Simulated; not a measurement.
MnN tetraethynylporphyrin (C₂₈H₁₂MnN₅), 46 atoms. Hardware: 2 threads of AMD EPYC 7R13 on a shared host and a share (18 GiB) of an NVIDIA H100 80GB HBM3.

The 6-31G sets use Cartesian d functions. Correlated methods freeze 38 core orbitals; core or outer-core shells of Mn are correlated, in sets that lack core-valence functions. Single mean-field runs in def2-SVP are fitted with def2-universal-jkfit.

**Question.** How many basis functions does each of these runs have, and roughly what does it cost? PBE-D4/def2-SVP, charge 0 triplet, energy with a search over starts; CAM-B3LYP-D4/def2-SVP, charge 0 triplet, energy, from earlier orbitals; PBE with 15 % exact exchange/def2-SVP, charge 0 triplet, energy, from earlier orbitals; HF/6-31G, charge 0 singlet, energy; r2SCAN-D4/def2-SVP, charge 0 triplet, relaxation, 5 steps; RPA@PBE/def2-SVP, charge 0 singlet, energy, from earlier orbitals; B3LYP-D4/6-31G, charge 0 singlet, energy; BLYP-D4/def2-SVP, charge 0 triplet, energy, from earlier orbitals; r2SCAN-D4/def2-SVP, charge 0 singlet, relaxation, 7 steps; r2SCAN-D4/def2-SVP, charge 0 triplet, energy, from earlier orbitals; PBE with 35 % exact exchange/def2-SVP, charge 0 singlet, energy, from earlier orbitals; HF/STO-3G, charge 0 triplet, energy.

**Answer.** Other jobs shared the machine, so times can vary by a factor of up to 3. A dash marks memory too small to be measured apart from the calling script's.

```csv
run,functions,fitting or Cholesky vectors,wall time,peak host memory (GiB)
"BLYP-D4/def2-SVP, charge 0 triplet, energy, from earlier orbitals",553,2965,5.5 s,1.2
"HF/STO-3G, charge 0 triplet, energy",195,2805,7 s,–
"PBE with 35 % exact exchange/def2-SVP, charge 0 singlet, energy, from earlier orbitals",553,2965,8 s,1.1
"B3LYP-D4/6-31G, charge 0 singlet, energy",350,4874,9.5 s,1.2
"HF/6-31G, charge 0 singlet, energy",350,4874,12 s,1.1
"PBE with 15 % exact exchange/def2-SVP, charge 0 triplet, energy, from earlier orbitals",553,2965,12 s,1.2
"RPA@PBE/def2-SVP, charge 0 singlet, energy, from earlier orbitals",553,5792,14 s,3.8
"r2SCAN-D4/def2-SVP, charge 0 triplet, energy, from earlier orbitals",553,2965,15 s,1.5
"CAM-B3LYP-D4/def2-SVP, charge 0 triplet, energy, from earlier orbitals",553,2965,15 s,1.3
"r2SCAN-D4/def2-SVP, charge 0 singlet, relaxation, 7 steps",553,2965,62 s,1.2
"PBE-D4/def2-SVP, charge 0 triplet, energy with a search over starts",553,2965,65 s,1.6
"r2SCAN-D4/def2-SVP, charge 0 triplet, relaxation, 5 steps",553,2965,69 s,1.2
```
